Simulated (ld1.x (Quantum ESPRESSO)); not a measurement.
Zr (Z = 40) RRKJ: all-electron and pseudo phase curves

zirconium, norm-conserving RRKJ (Kleinman–Bylander form), made with ld1.x (Quantum ESPRESSO) 7.5 (LDA (PZ), scalar-relativistic). Core [Kr], reference 4d2 5s2 5p0. Waves: 5s (bound): rc 3.30 bohr; 5p (bound, empty): rc 3.65 bohr; 4d (bound): rc 2.30 bohr. Local part: all-electron potential smoothed inside 2.55 bohr (lloc = -1). Core correction: a·sin(br)/r model core, default radius (core density twice the valence density). rho0 = 0.01.

The phase is arctan(r·u′/u) with u = r·R(r), unwrapped; energies in Ry, scanned from -2 to 5 Ry. A pole is an energy at which the radial function vanishes at the test radius. The pseudo phase is shifted by a multiple of π to meet the all-electron one at the reference energy, and phase errors are pseudo minus all-electron; the curves can meet again beyond the range given. Levels narrower than the energy grid can be missing from the lists of poles.

```csv
channel,radius (bohr),reference energy (Ry),"poles, all-electron","poles, pseudo",unbroken range about the reference energy with phases within 0.05 rad,phase error 1 Ry above the reference energy (rad)
s,3.97,-0.34,"0.28, 3.86","-0.61, 0.31, 3.88",-0.5 to 1.2,+0.016
p,3.97,-0.11,"0.90, 4.64","0.69, 1.55",below 0.6,-0.157
d,3.97,-0.27,"-0.15, 2.18","-0.15, 2.26",below 0.7,+0.043
```

Note: ghost state, extra bound levels that the all-electron valence spectrum of the same l lacks: s at -8.4 eV. A true bound ghost makes a file unfit for plane-wave use.

Phases in the d channel:

```json
{"E (Ry)": "-2.00", "all-electron": "1.389", "pseudo": "1.389"}
{"E (Ry)": "-1.76", "all-electron": "1.376", "pseudo": "1.376"}
{"E (Ry)": "-1.52", "all-electron": "1.360", "pseudo": "1.360"}
{"E (Ry)": "-1.28", "all-electron": "1.338", "pseudo": "1.338"}
{"E (Ry)": "-1.04", "all-electron": "1.307", "pseudo": "1.307"}
{"E (Ry)": "-0.80", "all-electron": "1.254", "pseudo": "1.254"}
{"E (Ry)": "-0.56", "all-electron": "1.122", "pseudo": "1.122"}
{"E (Ry)": "-0.32", "all-electron": "-0.436", "pseudo": "-0.436"}
{"E (Ry)": "-0.08", "all-electron": "-1.669", "pseudo": "-1.669"}
{"E (Ry)": "0.16", "all-electron": "-1.838", "pseudo": "-1.836"}
{"E (Ry)": "0.40", "all-electron": "-2.004", "pseudo": "-1.998"}
{"E (Ry)": "0.64", "all-electron": "-2.354", "pseudo": "-2.330"}
{"E (Ry)": "0.88", "all-electron": "-3.353", "pseudo": "-3.274"}
{"E (Ry)": "1.12", "all-electron": "-4.183", "pseudo": "-4.143"}
{"E (Ry)": "1.36", "all-electron": "-4.454", "pseudo": "-4.434"}
{"E (Ry)": "1.60", "all-electron": "-4.575", "pseudo": "-4.560"}
{"E (Ry)": "1.84", "all-electron": "-4.645", "pseudo": "-4.633"}
{"E (Ry)": "2.08", "all-electron": "-4.694", "pseudo": "-4.682"}
{"E (Ry)": "2.32", "all-electron": "-4.735", "pseudo": "-4.721"}
{"E (Ry)": "2.56", "all-electron": "-4.772", "pseudo": "-4.756"}
{"E (Ry)": "2.80", "all-electron": "-4.812", "pseudo": "-4.790"}
{"E (Ry)": "3.04", "all-electron": "-4.860", "pseudo": "-4.829"}
{"E (Ry)": "3.28", "all-electron": "-4.931", "pseudo": "-4.879"}
{"E (Ry)": "3.52", "all-electron": "-5.061", "pseudo": "-4.954"}
{"E (Ry)": "3.76", "all-electron": "-5.413", "pseudo": "-5.095"}
{"E (Ry)": "4.00", "all-electron": "-6.614", "pseudo": "-5.479"}
{"E (Ry)": "4.24", "all-electron": "-7.380", "pseudo": "-6.655"}
{"E (Ry)": "4.48", "all-electron": "-7.594", "pseudo": "-7.367"}
{"E (Ry)": "4.72", "all-electron": "-7.687", "pseudo": "-7.579"}
{"E (Ry)": "4.96", "all-electron": "-7.740", "pseudo": "-7.673"}
```

Run time: the run behind this needed 2.3 s (wall time) on one thread (processor not recorded).
